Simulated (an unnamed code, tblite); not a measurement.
Removing and adding an electron: CrCl hexadecafluorophthalocyanine (CrC32N8ClF16). Total charge 0; quartet. Geometry: PBE-D4/def2-SVP. The unnamed code, gas phase; energy differences of separate SCF runs; the oxidised species was run as a quintet alone; the reduced species was run as a triplet alone.

```xyz
58

F    -6.8085    1.5532    3.6123
C    -5.7741    0.8815    3.1085
C    -5.7454   -0.5265    3.2394
F    -6.7535   -1.1353    3.8622
C    -4.6747   -1.2804    2.7238
F    -4.6861   -2.6023    2.8659
C    -3.6369   -0.5939    2.0808
C    -3.6658    0.8196    1.9494
C    -4.7329    1.5703    2.4588
F    -4.7983    2.8942    2.3550
C    -2.4519    1.1957    1.2364
N    -2.1434    2.4473    0.9344
C    -1.0487    2.7920    0.2744
N    -0.0520    1.9584   -0.2033
C     0.9121    2.7293   -0.8301
N     2.0255    2.3139   -1.4137
C     2.3825    1.0411   -1.4865
N     1.7033   -0.0570   -0.9870
C     2.4281   -1.2001   -1.2783
N     2.1225   -2.4510   -0.9710
C     1.0246   -2.7963   -0.3167
N     0.0279   -1.9627    0.1611
C    -0.9361   -2.7337    0.7879
N    -2.0462   -2.3179    1.3773
C    -2.4062   -1.0456    1.4448
N    -1.7273    0.0526    0.9450
C    -0.5519   -4.1367    0.7019
C    -1.1638   -5.3128    1.1537
F    -2.3215   -5.3187    1.8076
C    -0.5139   -6.5350    0.8997
F    -1.0560   -7.6796    1.3132
C     0.7179   -6.5743    0.2059
F     1.2962   -7.7546   -0.0117
C     1.3301   -5.3924   -0.2513
F     2.4870   -5.4724   -0.9016
C     0.6846   -4.1762    0.0053
C     3.6298   -0.8263   -2.0129
C     4.6820   -1.5796   -2.5484
F     4.7452   -2.9039   -2.4489
C     5.7124   -0.8928   -3.2172
F     6.7359   -1.5667   -3.7401
C     5.6837    0.5151   -3.3480
F     6.6812    1.1219   -3.9896
C     4.6240    1.2711   -2.8130
F     4.6332    2.5925   -2.9591
C     3.6010    0.5872   -2.1442
C     0.5156    4.1300   -0.7664
C     1.1127    5.3032   -1.2445
F     2.2682    5.3088   -1.9022
C     0.4516    6.5234   -1.0102
F     0.9829    7.6659   -1.4429
C    -0.7802    6.5628   -0.3165
F    -1.3694    7.7412   -0.1184
C    -1.3814    5.3830    0.1603
F    -2.5407    5.4625    0.8064
C    -0.7211    4.1695   -0.0699
Cr    0.1065    0.0197    0.1882
Cl    1.1800    0.2179    2.0837
```

The xTB rows come from tblite. Single mean-field runs in def2-SVP are fitted with def2-universal-jkfit.

```json
{"level": "GFN1-xTB", "−HOMO (eV)": "–", "vertical IE (eV)": "13.36", "−LUMO (eV)": "–", "vertical EA (eV)": "10.05", "HOMO–LUMO gap (eV)": "–", "IE − EA (eV)": "3.31"}
{"level": "GFN2-xTB", "−HOMO (eV)": "–", "vertical IE (eV)": "13.03", "−LUMO (eV)": "–", "vertical EA (eV)": "9.50", "HOMO–LUMO gap (eV)": "–", "IE − EA (eV)": "3.53"}
{"level": "PBE-D4/def2-SVP", "−HOMO (eV)": "5.47", "vertical IE (eV)": "6.89", "−LUMO (eV)": "4.39", "vertical EA (eV)": "–", "HOMO–LUMO gap (eV)": "1.09", "IE − EA (eV)": "–"}
```

Question: Estimate the rows for r2SCAN-D4/def2-SVP, PBE0-D4/def2-SVP.

Answer: 
| level | −HOMO (eV) | vertical IE (eV) | −LUMO (eV) | vertical EA (eV) | HOMO–LUMO gap (eV) | IE − EA (eV) |
| --- | --- | --- | --- | --- | --- | --- |
| r2SCAN-D4/def2-SVP | 5.73 | 7.08 | 4.53 | – | 1.20 | – |
| PBE0-D4/def2-SVP | 6.23 | 7.21 | 4.16 | – | 2.07 | – |

Run but left out: PBE-D4/def2-SVP, r2SCAN-D4/def2-SVP, PBE0-D4/def2-SVP (charge -1 triplet: ⟨S²⟩ 2.68 to 2.96, where a pure state has 2.00).   HOMO and LUMO are the levels of the spin that leaves or enters (xTB has no such levels and no spin-polarisation term). Other spin states of the ions may lie lower, which would lower the ionisation energy or raise the affinity. Raw xTB energy differences between charge states are shifted by several eV; the methods need an empirical correction for them.

Wall time of the runs with 58 atoms in the input: PBE-D4/def2-SVP single point in the unnamed code (2 runs), 8 to 13 s each on one NVIDIA H100 GPU, with 4 threads; r2SCAN-D4/def2-SVP single point in the unnamed code (2 runs), 12 to 20 s each on one NVIDIA H100 GPU, with 4 threads; PBE0-D4/def2-SVP single point in the unnamed code (2 runs), 14 to 31 s each on one NVIDIA H100 GPU, with 4 threads. They ran on 4 threads of AMD EPYC 7R13, plus one NVIDIA H100 GPU. The hosts and some GPUs were shared, so the times are rough. The unnamed code was a development build.
